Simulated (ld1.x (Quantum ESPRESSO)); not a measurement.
**No (Z = 102): variants of one PAW potential**

Base potential:

ld1.x (Quantum ESPRESSO) 7.5 input, shortened:

```
&input
   title='No', zed=102., rel=1, dft='PZ', iswitch=3,
   config='[Rn] 5f14 6d0 7s0 7p0'
 /
 &inputp
   pseudotype=3, lpaw=.true., tm=.true., lloc=-2, rcloc=2.70,
   nlcc=.false.,
   which_augfun='PSQ', rmatch_augfun_nc=.true.
 /
8
7S  1  0   0.00   0.00  2.80  3.00  0.0
7S  1  0   0.00  -0.20  2.80  3.00  0.0
7P  2  1   0.00   0.00  3.70  4.00  0.0
7P  2  1   0.00   1.25  3.70  4.00  0.0
6D  3  2   0.00   0.00  1.85  2.15  0.0
6D  3  2   0.00  -0.55  1.85  2.15  0.0
5F  4  3  14.00   0.00  1.25  1.70  0.0
5F  4  3   0.00   0.65  1.25  1.70  0.0
 &test
   configts(1)='5f14 6d0 7s0 7p0'
 /
```

Cutoffs, loose and tight: the cutoffs (Ry, on a coarse ladder) from which the occupation-weighted sum of valence levels, in a spherical-Bessel basis at the reference potential, stays within 10 and 1 mRy of its value at 400 Ry. They do not see the model core or the augmentation charge, which bear on the density cutoff. Test errors are all-electron minus pseudo excitation energies from the reference, over the configurations 5f14 6d0 7s2 7p0; 5f14 6d0 7s1 7p0; 5f13 6d0 7s0 7p0; 5f13 6d1 7s1 7p0; 5f14 6d1 7s1 7p0; 5f14 6d0 7s0 7p2; 5f12 6d0 7s0 7p0 (two spin-polarised tests are not counted in the largest error). A dash means not determined; rows that change the core or the reference have their own tests. The largest error is taken over the tests solved by every variant that gives reliable tests at all: 5f14 6d0 7s0 7p2; 5f14 6d0 7s1 7p0; 5f14 6d0 7s2 7p0; 5f14 6d1 7s1 7p0.

The default core radius of the base comes out at 0.74 bohr.

| change | outcome | cutoff, loose | cutoff, tight | bound ghosts | largest test error (meV) |
| --- | --- | --- | --- | --- | --- |
| base | generated | 70 Ry | 110 Ry | none | +200 |
| core correction a·sin(br)/r model core inside 0.82 bohr | generated | 70 Ry | 110 Ry | none | -66 |
| core correction a·sin(br)/r model core inside 1.06 bohr | generated | 70 Ry | 110 Ry | none | -66 |
| core correction a·sin(br)/r model core inside 1.26 bohr | generated | 70 Ry | 110 Ry | none | -66 |
| core correction a·sin(br)/r model core inside 1.52 bohr | generated | 70 Ry | 110 Ry | none | -66 |
| core correction a·sin(br)/r model core inside 1.78 bohr | generated | 70 Ry | 110 Ry | none | -66 |
| core correction a·sin(br)/r model core inside 1.94 bohr | generated | 70 Ry | 110 Ry | none | -66 |

Timing: 7 timed runs behind this took 3.4 to 5.2 s of wall time each (median 3.5 s), on one thread (processor not recorded).
